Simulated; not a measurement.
Correlation energies from several functionals, in hartree. Species: Sc3+ [Ar]; Md83+ [Ar]; Ru3+ [Kr] 4d5; Li+ [He]. Method: non-relativistic Kohn-Sham, PBE, spin-polarised, spherical densities, point nucleus; computed with a radial shooting solver on a logarithmic mesh with Libxc functionals. Every spin shell is full or empty, so the densities are truly spherical. Functionals are evaluated on that one density, not self-consistently.

| functional | Sc3+ | Md83+ | Ru3+ | Li+ |
|---|---|---|---|---|
| PW92 | -1.5508 | -2.5274 | -3.9149 | -0.13413 |
| VWN5 | -1.5581 | -2.5339 | -3.9331 | -0.13477 |
| Wigner | -0.95265 | -1.0065 | -2.1029 | -0.10135 |
| PBEsol | -0.87436 | -1.0805 | -2.4247 | -0.055988 |
| LYP | -0.80267 | -0.96639 | -2.0491 | -0.047682 |
| PW91 | -0.82875 | -1.1204 | -2.3158 | -0.049990 |
| AM05 | -1.4128 | -2.3150 | -3.6403 | -0.11681 |
| OP (B88) | -0.78428 | -0.97804 | -1.9855 | -0.060454 |
| TPSS | -0.75842 | -0.91971 | -2.1363 | -0.045239 |
| revTPSS | -0.77363 | -0.92764 | -2.1615 | -0.047978 |
| SCAN | -0.73755 | -0.92562 | -2.1212 | -0.040212 |
| r2SCAN | -0.74506 | -0.93350 | -2.1366 | -0.040212 |
| B95 | -0.90609 | -1.5476 | -2.5956 | -0.049905 |
| Tao-Mo | -0.70002 | -0.86549 | -2.0545 | -0.030653 |

Run times: 4 timed runs behind this needed 0.1 to 0.24 s of wall time each, on one thread (processor not recorded).
